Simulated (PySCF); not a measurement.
An unknown gives this computed stick spectrum. The calculation used PySCF, TDDFT CAM-B3LYP/def2-SVPD, vertical, gas phase, core orbitals frozen in the response. Geometries: GFN2-xTB, one conformer each.

```json
{"state": "S1", "E (eV)": "6.70", "f": "0.0087"}
{"state": "S2", "E (eV)": "7.05", "f": "0.0005"}
{"state": "S3", "E (eV)": "7.25", "f": "0.051"}
{"state": "S4", "E (eV)": "7.36", "f": "0.0038"}
{"state": "S5", "E (eV)": "7.43", "f": "0.033"}
{"state": "S6", "E (eV)": "7.60", "f": "0.142"}
{"state": "S7", "E (eV)": "7.69", "f": "0.0034"}
{"state": "S8", "E (eV)": "7.72", "f": "0.017"}
```

Orbital energies (eV): HOMO-3 -10.17, HOMO-2 -9.63, HOMO-1 -9.29, HOMO -8.94, LUMO 0.98, LUMO+1 1.27, LUMO+2 1.45.

Question: Which structure fits? All have the formula C3H10OSi2.
A. `CO[SiH]1C[SiH2]C1`
B. `O[Si@H]1CCC[SiH2]1`
C. `C[SiH2]CC(=O)[SiH3]`

Answer: A. Its S1, at 6.70 eV, is the highest among the candidates; the nearest of the others has S1 at 5.95 eV. S1 is HOMO→LUMO (81%). Löwdin shares by element: HOMO carbon 27% or more, silicon 26%, oxygen 16% (atoms not listed hold the other 31%); LUMO silicon 28%, carbon 20% or more (atoms not listed hold the other 52%). At the same level the other candidates give, for their lowest levels:
- `O[Si@H]1CCC[SiH2]1`: 5.95 eV (f 0.011); 6.73 eV (f 0.007); 6.83 eV (f 0.071); 7.29 eV (f 0.005); 7.55 eV (f 0.019); T1 5.38 eV; HOMO -8.66, LUMO 0.56 eV
- `C[SiH2]CC(=O)[SiH3]`: 3.53 eV (f 0.001); 6.44 eV (f 0.002); 6.87 eV (f 0.028); 7.03 eV (f 0.213); 7.28 eV (f 0.027); T1 2.92 eV; HOMO -8.25, LUMO -0.13 eV

Conformer computed: `[CH3:1][O:2][SiH:3]1[CH2:4][SiH2:5][CH2:6]1`: C1–O2–Si3–C4 -76°.
Triplets come from the Tamm–Dancoff approximation.

Time and hardware: 3 timed runs behind this (TDDFT CAM-B3LYP/def2-SVPD; inputs of 16 atoms) took 50 to 74 s of wall time each, on one thread of Arm Neoverse N1 or Arm Neoverse V2 (where recorded). Some hosts were shared, so the times are rough.
